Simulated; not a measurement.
Exchange energies: the exact (Fock) value of the Kohn-Sham orbitals and density-functional approximations, in hartree. Species: Hf4+ [Xe] 4f14; Rb4+ [Ar] 3d10 4s2 4p3; Fr4+ [Hg] 6p3; Cd2+ [Kr] 4d10. Method: non-relativistic Kohn-Sham, PBE, spin-polarised, spherical densities, point nucleus; computed with a radial shooting solver on a logarithmic mesh with Libxc functionals. Every spin shell is full or empty, so the densities are truly spherical. Functionals are evaluated on that one density, not self-consistently.

functional      Hf4+      Rb4+      Fr4+      Cd2+
exact       -288.282  -96.4884  -393.276  -148.488
LDA          -277.21   -91.166   -378.69   -141.13
PBE          -287.78   -96.093   -391.79   -147.83
PW91         -288.92   -96.508   -393.29   -148.45
PW86         -287.81   -96.510   -391.48   -148.20
OPTX         -293.89   -97.391   -400.95   -150.26
WC           -286.89   -95.557   -390.76   -147.16
AM05         -277.86   -91.610   -379.42   -141.66
SOGGA        -283.33   -94.050   -386.25   -145.03
EV93         -287.44   -96.502   -391.05   -148.09
APBE         -289.56   -96.897   -394.02   -148.93
TPSS         -287.62   -96.379   -391.38   -148.08
revTPSS      -286.14   -95.705   -389.61   -147.13
SCAN         -288.89   -96.726   -393.33   -148.74
MS2          -286.84   -96.068   -390.51   -147.62
TASK         -283.13   -94.173   -386.27   -145.15

Run times: 4 timed runs behind this took 0.16 to 0.3 s of wall time each, on one thread (processor not recorded).
